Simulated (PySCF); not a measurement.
B(H)2(Cl)(HOMe) (CH6BClO), SMILES ClB.OC (of its parts, which are bonded in the computed structure), neutral, multiplicity 1. Atoms are numbered in the order given.

```xyz
10

B      0.9997     0.1429     0.3381
H      0.9247     0.5337     1.4982
H      2.0667     0.3076    -0.2359
Cl     0.2428    -1.5078     0.0816
C     -1.3150     1.3897    -0.0013
O      0.0231     1.1829    -0.5140
H     -1.2817     1.8470     1.0080
H     -1.7581     0.3802     0.0622
H     -1.8800     2.0181    -0.7150
H      0.5076     2.0305    -0.5756
```
Charge 0, spin multiplicity 1.

Coordinates come from a PBE-D3(BJ)/def2-SVP optimisation.

These are ωB97X/def2-TZVP run with PySCF values and carry that method's errors.

Atomic charges (e):

```tsv
atom	meta-Löwdin	IAO	Mulliken	Löwdin
B1	-0.09	-0.08	0.00	-1.01
H2	-0.03	-0.04	-0.05	0.03
H3	-0.02	-0.02	-0.04	0.03
Cl4	-0.23	?	-0.27	0.36
C5	-0.12	?	-0.21	-0.29
O6	-0.30	-0.33	-0.25	0.27
H7	0.12	0.15	0.15	0.12
H8	0.16	0.19	0.16	0.13
H9	0.13	0.16	0.14	0.12
H10	0.38	?	0.36	0.23
```

Task: Some entries are withheld; supply them. (Estimate from the structure and the level; the computed values follow.)

Result: 
- Cl4, IAO: -0.22
- C5, IAO: -0.20
- H10, IAO: 0.39

Task: Give the Mayer and Wiberg (Löwdin basis) orders of the bonds. (An estimate is asked for; the answer gives what the named calculation found.)

Result: 
| bond | Mayer | Wiberg |
|---|---|---|
| B1–H2 | 0.99 | 0.93 |
| B1–H3 | 0.99 | 0.94 |
| B1–Cl4 | 1.11 | 1.93 |
| B1–O6 | 0.55 | 1.02 |
| C5–O6 | 0.87 | 1.36 |
| C5–H7 | 0.97 | 0.93 |
| C5–H8 | 0.96 | 0.92 |
| C5–H9 | 0.97 | 0.94 |
| O6–H10 | 0.86 | 0.91 |
